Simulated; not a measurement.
Reactions of aluminium trichloride (monomer), AlCl₃.

Program: an electronic-structure code. Geometries: PBE0-D4/def2-TZVP. ΔE: electronic, gas phase. CCSD(T)/CBS adds triple-zeta CCSD(T) − MP2 to the extrapolated MP2 energy (def2 sets, frozen cores). This one scheme is used for every species. Functionals use def2-TZVPP. B3LYP here is the variant with VWN-RPA as its local correlation; programs differ in this. For Se outer-core shells are correlated without core-valence functions, which leaves a few kJ/mol of doubt a bond. Scalar relativity is left out up to krypton. Each species was taken in one conformer, which may not be the lowest.

```csv
reaction,CCSD(T)/CBS(def2) (kJ/mol)
`[Cl][Al]([Cl])[Cl]` + H₂Se → `[Cl][Al]([Cl])[SeH]` + HCl,?
`[Cl][Al]([Cl])[Cl]` + `C#N` → `N#[C][Al]([Cl])[Cl]` + HCl,96
`[Cl][Al]([Cl])[Cl]` + `O[SiH3]` → `[SiH3][O][Al]([Cl])[Cl]` + HCl,-3
`[Cl][Al]([Cl])[Cl]` + `BO` → `B[O][Al]([Cl])[Cl]` + HCl,27
`[Cl][Al]([Cl])[Cl]` + `N=C=O` → `O=C=[N][Al]([Cl])[Cl]` + HCl,17
`[Cl][Al]([Cl])[Cl]` + CH₃NH₂ → `C[NH][Al]([Cl])[Cl]` + HCl,?
```

(1) Fill in the missing values. (Estimate.)

Largest T1 diagnostic: 0.018, for `N=C=O`.

## Answers

(1) The program gave: `[Cl][Al]([Cl])[Cl]` + H₂Se → `[Cl][Al]([Cl])[SeH]` + HCl: +33.0 kJ/mol; `[Cl][Al]([Cl])[Cl]` + CH₃NH₂ → `C[NH][Al]([Cl])[Cl]` + HCl: +58.4 kJ/mol.

Wall times of runs on species here (2 to 9 atoms): PBE0-D4/def2-TZVPP single point (14 runs), 0.2 to 5 s each on 2 to 4 threads; PBE0-D4/def2-TZVP vibrational analysis (14 runs), 1.5 s to 2.4 min each on 2 to 4 threads, plus one NVIDIA H100 GPU for one of the runs. They ran on various AMD EPYC and Arm Neoverse processors (where recorded). Some hosts and some GPUs were shared, so the times are rough. The program was a development build.
